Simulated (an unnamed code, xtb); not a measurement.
**Isomers of C6H4OSe in order of energy**

4 gas-phase structures of C6H4OSe, from a drawn sample of its isomers (lower ones may exist). Each was relaxed with GFN2-xTB:

A. `C#Cc1cc(O)c[se]1`, a singlet
B. `C#Cc1cc[se]c1O`, a singlet
C. `C#Cc1coc([SeH])c1`, a singlet
D. `O=CC#CC1=C[Se]C1`, a singlet

Q: Estimate their order in r2SCAN-D4/def2-SVP energy at these geometries, lowest first.

A: Calculated order at r2SCAN-D4/def2-SVP: A (0.0), B (0.6), C (8.3), D (22.4) kcal/mol. Less than 1 kcal/mol parts A and B, so the order within that pair means little.

Energies above the lowest of each column, in kcal/mol; the last columns are at B3LYP/def2-SVP geometries and were run for some of them only (a dash: not run or not comparable):

| structure | GFN2-xTB | HF/STO-3G | r2SCAN-D4/def2-SVP | B3LYP/def2-SVP | CCSD(T)/def2-SVP + ΔMP2/def2-TZVPP |
| --- | --- | --- | --- | --- | --- |
| A | 3.7 | 5.2 | 0.0 | 0.0 | 0.0 |
| B | 4.4 | 2.5 | 0.6 | 0.3 | 0.2 |
| C | 0.0 | 0.0 | 8.3 | 4.7 | 9.8 |
| D | 28.5 | 28.3 | 22.4 | – | – |

CCSD(T)/def2-SVP + ΔMP2/def2-TZVPP puts A lowest of those it was run on, with B within 1 kcal/mol; GFN2-xTB picks C, HF/STO-3G picks C. Flexible structures stand in one conformer each, not always the lowest. Frequencies (GFN2-xTB) were run for A, B, C alone. The ΔMP2 step shifts differences by up to 5.7 kcal/mol, which makes them less sure. ΔMP2 is the change of the MP2 energy from the smaller to the larger basis.

Over these structures GFN2-xTB departs from r2SCAN-D4/def2-SVP by 4.8 kcal/mol on average once a common shift is removed. The r2SCAN-D4/def2-SVP energy: about 3.5 s on a shared host (unnamed code, xtb 6.7.1).
